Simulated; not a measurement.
Nudged elastic band run: BrH7N2Si

The input (input.yaml):

```yaml
crystal:
  periodic: [false, false, false]
  atoms:
    - { symbol: Si, position_ang: [0.001604, 0.219345, -0.313416] }
    - { symbol: H, position_ang: [0.385586, 0.033723, 1.12015] }
    - { symbol: H, position_ang: [1.256669, 0.561926, -1.030905] }
    - { symbol: "N", position_ang: [-1.052794, 1.52227, -0.657576] }
    - { symbol: H, position_ang: [-1.995251, 1.557494, -0.307936] }
    - { symbol: H, position_ang: [-0.705055, 2.430157, -0.912596] }
    - { symbol: "N", position_ang: [-0.777349, -1.249966, -0.712726] }
    - { symbol: H, position_ang: [-0.579361, -2.107461, -0.225062] }
    - { symbol: H, position_ang: [-1.161328, -1.413096, -1.627997] }
    - { symbol: Br, position_ang: [0.614, -3.050995, 2.292214] }
    - { symbol: H, position_ang: [0.586179, -1.643998, 2.09935] }
basis:
  gaussian: { orbitals: def2-SVP }
hamiltonian:
  xc: { name: BHLYP }
  dispersion: d4
neb:
  order_check: false
  images: 1
  f_tol: 0.05
  max_iterations: 60
  climbing: false
  final_atoms:
    - { symbol: Si, position_ang: [0.48253326, -0.10259024, -0.71445056] }
    - { symbol: H, position_ang: [-1.63645568, -1.08831643, 1.74035957] }
    - { symbol: H, position_ang: [1.10479283, 0.24818638, -2.00473731] }
    - { symbol: "N", position_ang: [-0.41499858, 1.25655402, -0.22680084] }
    - { symbol: H, position_ang: [-0.94760644, 1.23923022, 0.62785653] }
    - { symbol: H, position_ang: [-0.10806205, 2.18599041, -0.45997201] }
    - { symbol: "N", position_ang: [-0.54246464, -1.46611399, -0.64003993] }
    - { symbol: H, position_ang: [-0.17735728, -2.39314353, -0.50537289] }
    - { symbol: H, position_ang: [-1.44457547, -1.46298997, -1.08750926] }
    - { symbol: Br, position_ang: [2.21942457, -0.66994679, 0.60325695] }
    - { symbol: H, position_ang: [-1.96233052, -0.88746107, 2.39090976] }
  initial_path:
    images:
      - { positions_ang: [[0.001604, 0.219345, -0.313416], [0.385586, 0.033723, 1.12015], [1.256669, 0.561926, -1.030905], [-1.052794, 1.52227, -0.657576], [-1.995251, 1.557494, -0.307936], [-0.705055, 2.430157, -0.912596], [-0.777349, -1.249966, -0.712726], [-0.579361, -2.107461, -0.225062], [-1.161328, -1.413096, -1.627997], [0.614, -3.050995, 2.292214], [0.586179, -1.643998, 2.09935]] }
      - { positions_ang: [[-0.00346549, 0.00474527, -0.01828076], [0.12166998, -0.01397739, 1.78729133], [1.33626104, 0.03212772, -0.59823912], [-0.92340768, 1.4819224, -0.54679298], [-1.95963584, 1.41319491, -0.75908297], [-0.42334447, 2.41163167, -0.64248233], [-0.87742141, -1.48772718, -0.58077349], [-1.35476489, -2.11959675, 0.1239158], [-0.90953235, -1.72575767, -1.61314121], [1.0574696, -2.26607758, 0.70966223], [0.50907151, -0.87108637, 1.8614235]] }
      - { positions_ang: [[0.48253326, -0.10259024, -0.71445056], [-1.63645568, -1.08831643, 1.74035957], [1.10479283, 0.24818638, -2.00473731], [-0.41499858, 1.25655402, -0.22680084], [-0.94760644, 1.23923022, 0.62785653], [-0.10806205, 2.18599041, -0.45997201], [-0.54246464, -1.46611399, -0.64003993], [-0.17735728, -2.39314353, -0.50537289], [-1.44457547, -1.46298997, -1.08750926], [2.21942457, -0.66994679, 0.60325695], [-1.96233052, -0.88746107, 2.39090976]] }
```

Command:

```bash
$ dft run input.yaml --threads 4 --pin off --max-ram 5120MiB --backend cpu --events-out ev --progress --plain --runs-dir out
```

Output, in part (warnings, iteration lines, the closing report on the highest movable image, with atoms numbered from 0):

```
NEB end point (image 0): max|allowed force component| = 5.041e-3 eV/Å (the criterion of neb.relax_end_points is 1.000e-2)
NEB end point (image 2): max|allowed force component| = 2.455e-2 eV/Å (the criterion of neb.relax_end_points is 1.000e-2)
NEB iter   1: max|band force component| = 6.889e0 eV/Å  barrier→ = 4.4376 eV  barrier← = 5.2773 eV  Δτ_max = 0.1678 Å  (80 SCF iters)
NEB iter   2: max|band force component| = 5.437e0 eV/Å  barrier→ = 3.3741 eV  barrier← = 4.2139 eV  Δτ_max = 0.1991 Å  (33 SCF iters)
NEB iter   3: max|band force component| = 4.987e0 eV/Å  barrier→ = 2.5310 eV  barrier← = 3.3707 eV  Δτ_max = 0.1707 Å  (31 SCF iters)
NEB iter   4: max|band force component| = 4.586e0 eV/Å  barrier→ = 2.0546 eV  barrier← = 2.8943 eV  Δτ_max = 0.1999 Å  (30 SCF iters)
NEB iter   5: max|band force component| = 3.860e0 eV/Å  barrier→ = 1.6250 eV  barrier← = 2.4647 eV  Δτ_max = 0.1997 Å  (29 SCF iters)
NEB iter   6: max|band force component| = 3.737e0 eV/Å  barrier→ = 1.0643 eV  barrier← = 1.9040 eV  Δτ_max = 0.1949 Å  (29 SCF iters)
NEB iter   7: max|band force component| = 2.399e0 eV/Å  barrier→ = 0.5685 eV  barrier← = 1.4082 eV  Δτ_max = 0.1999 Å  (29 SCF iters)
NEB iter   8: max|band force component| = 1.577e0 eV/Å  barrier→ = 0.1193 eV  barrier← = 0.9590 eV  Δτ_max = 0.1973 Å  (29 SCF iters)
NEB iter   9: max|band force component| = 1.817e0 eV/Å  barrier→ = 0.0505 eV  barrier← = 0.8902 eV  Δτ_max = 0.1020 Å  (30 SCF iters)
NEB iter  10: max|band force component| = 1.293e0 eV/Å  barrier→ = 0.0000 eV  barrier← = 0.8397 eV  Δτ_max = 0.1017 Å  (28 SCF iters)
NEB iter  11: max|band force component| = 9.791e-1 eV/Å  barrier→ = 0.0000 eV  barrier← = 0.8397 eV  Δτ_max = 0.0999 Å  (28 SCF iters)
NEB iter  12: max|band force component| = 6.030e-1 eV/Å  barrier→ = 0.0000 eV  barrier← = 0.8397 eV  Δτ_max = 0.0753 Å  (28 SCF iters)
NEB iter  13: max|band force component| = 2.885e-1 eV/Å  barrier→ = 0.0000 eV  barrier← = 0.8397 eV  Δτ_max = 0.0495 Å  (28 SCF iters)
NEB iter  14: max|band force component| = 1.072e-1 eV/Å  barrier→ = 0.0000 eV  barrier← = 0.8397 eV  Δτ_max = 0.0280 Å  (28 SCF iters)
NEB iter  15: max|band force component| = 8.019e-2 eV/Å  barrier→ = 0.0000 eV  barrier← = 0.8397 eV  Δτ_max = 0.0790 Å  (28 SCF iters)
NEB iter  16: max|band force component| = 9.176e-2 eV/Å  barrier→ = 0.0000 eV  barrier← = 0.8397 eV  Δτ_max = 0.0224 Å  (29 SCF iters)
NEB iter  17: max|band force component| = 3.619e-2 eV/Å  barrier→ = 0.0000 eV  barrier← = 0.8397 eV  Δτ_max = 0.0000 Å  (54 SCF iters)
Total energy: -81004.32413245 eV, -2976.8540051647 hartree
Atom 0 at     0.001604     0.219345    -0.313416 Å, force     0.004171     0.000002     0.003239 eV/Å
Atom 1 at     0.385586     0.033723     1.120150 Å, force    -0.001926     0.000528    -0.001725 eV/Å
Atom 2 at     1.256669     0.561926    -1.030905 Å, force    -0.000994     0.000614    -0.001372 eV/Å
Atom 3 at    -1.052794     1.522270    -0.657576 Å, force    -0.001222     0.003112    -0.001229 eV/Å
Atom 4 at    -1.995251     1.557494    -0.307936 Å, force     0.001916    -0.001601    -0.000123 eV/Å
Atom 5 at    -0.705055     2.430157    -0.912596 Å, force    -0.000748    -0.000476     0.000358 eV/Å
Atom 6 at    -0.777349    -1.249966    -0.712726 Å, force     0.000515    -0.005041     0.004208 eV/Å
Atom 7 at    -0.579361    -2.107461    -0.225062 Å, force    -0.000585     0.002515    -0.002645 eV/Å
Atom 8 at    -1.161328    -1.413096    -1.627997 Å, force    -0.000673     0.000872    -0.000879 eV/Å
Atom 9 at     0.614000    -3.050995     2.292214 Å, force    -0.000257    -0.004365     0.001045 eV/Å
Atom 10 at     0.586179    -1.643998     2.099350 Å, force    -0.000198     0.003840    -0.000877 eV/Å
Dipole moment:    -0.200918     0.255966    -0.167139 e Å
```

The run converged. The highest image is an end point: on this band no image between the ends rises above it. So few images can step over the top or miss a turn of the path. The orbitals stay closed-shell, which can raise the energy where a bond breaks towards radicals; this wasn't checked here.

Final band (atoms are numbered from 1 in the order of the input):

```
image  path coordinate (Å)  energy (eV)  Si1–H2 (Å)  Br10–H11 (Å)  Si1–Br10 (Å)
    0                 0.00        0.000        1.50          1.42          4.23
    1                 3.50       -0.483        3.08          2.62          2.30
    2                 7.00       -0.840        3.39          4.55          2.25
```

Run time: 35 s on 4 threads of Arm Neoverse V1, with other jobs on the host, peak memory 0.29 GiB.
